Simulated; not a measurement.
Q: Cf73+, 25 electrons, occupied as [Ar] 3d7 (the NIST ground configuration). Method: scalar-relativistic Kohn-Sham, BLYP, spin-polarised, spherical densities, finite nucleus; open shells are filled with parallel spins first (spin-orbit coupling, left out, can overturn this in heavy ions); Fermi nuclear charge, rms radius 5.84 fm (estimated from 0.836 A^(1/3) + 0.57 fm); computed with a radial shooting solver on a logarithmic mesh with Libxc functionals. Some entries of the table are withheld. Estimate them.

orbital  occ.  eigenvalue (hartree)  r(max) (bohr)  <1/r> (bohr^-1)
1s up       1             -5182.581       0.007211            138.0
1s down     1             -5182.572       0.007211            138.0
2s up       1             -1153.186        0.04363            32.70
2s down     1             -1152.553        0.04361            32.72
2p up       3             -973.3799        0.03796            26.31
2p down     3             -972.8170        0.03795            26.32
3s up       1             -429.1917            (1)            12.38
3s down     1             -428.3511            (2)            12.37
3p up       3             -378.8011         0.1255            10.62
3p down     3             -377.9989         0.1256            10.60
3d up       5             -342.8934         0.1019            9.771
3d down     2             -341.9002         0.1020            9.762

A: 
(1) 3s up r(max) (bohr): 0.1221
(2) 3s down r(max) (bohr): 0.1221

The calculation behind this took 0.13 s (wall time) on one thread (processor not recorded).
